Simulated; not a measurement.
All-electron atom: the phosphorus ion P5+ in [Ne].

Method: scalar-relativistic Kohn-Sham, LB94 model potential, spin-polarised, spherical densities, finite nucleus; Fermi nuclear charge, rms radius 3.1889 fm; computed with a radial shooting solver on a logarithmic mesh with Libxc functionals.

Energy parts (eV):
| part | energy |
|---|---|
| kinetic | 9195.644 |
| electron-nucleus | -21020.682 |
| Hartree | 3275.905 |
(The LB94 potential has no energy functional, so no total or exchange-correlation energy is given.)

Orbitals (lengths in bohr, moments of r in powers of bohr; r(max) is where P^2 peaks):
orbital  occ.  eigenvalue (eV)   r(max)      <r^4>
1s          2        -2210.840  0.06765  0.0005256
2s          2        -264.8015   0.4185     0.1825
2p          6        -216.2211   0.3503     0.1742
3s          0         -84.0901    1.336      8.921
3p          0         -72.4246    1.390      11.33
3d          0         -57.3448    1.336      14.01

The highest occupied level is 2p at -216.22 eV. Summed over all electrons, <r^2> = 2.379 bohr^2, which gives a Langevin (diamagnetic) susceptibility term of -1.88 x 10^-6 cm^3/mol.

The calculation behind this needed 2.2 s of wall time on one thread (processor not recorded).
